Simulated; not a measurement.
Fractional charge and spin in the 6s shell of uranium: the spin-up occupation runs from 0 to 1 and the spin-down occupation from 0 to 1; the fullest corner is U3+, [Xe] 4f14 5d10 5f(up 1.5, down 1.5) 6p6 6s(up 1, down 1). All-electron calculation, scalar-relativistic Kohn-Sham, r2SCAN, spin-polarised, spherical densities, finite nucleus; meta-GGA in the generalised Kohn-Sham scheme; Fermi nuclear charge, rms radius of each element as measured or else 0.836 A^(1/3) + 0.57 fm. Program: a radial shooting solver on a logarithmic mesh with Libxc functionals. Energy (eV) above the fullest corner. The planes named below are the two flat planes that join the four corners, with an edge along up + down = one added electron.

| down \ up | 0 | 0.5 | 1 |
|---|---|---|---|
| 0 | 169.521 | 121.896 | 77.547 |
| 0.5 | 121.896 | 77.956 | 37.215 |
| 1 | 77.547 | 37.215 | 0.000 |

Corners above the fullest one (they belong to U4+ and the next ion): (up 1, down 0) 77.547 eV, (up 0, down 1) 77.547 eV, (up 0, down 0) 169.52 eV. With half an added electron in each spin the energy lies 0.408 eV from the planes, and with half an added electron in spin up alone -1.638 eV. The planes are only a guide here: the flat-plane condition holds for ground states with one frontier orbital, while this shell lies below other occupied shells, so the corners above the fullest one are inner-hole states and not the ground states of those ions.

Run times: 6 timed runs behind this needed 0.31 to 3.5 s of wall time each (median 0.32 s), on one thread (processor not recorded).
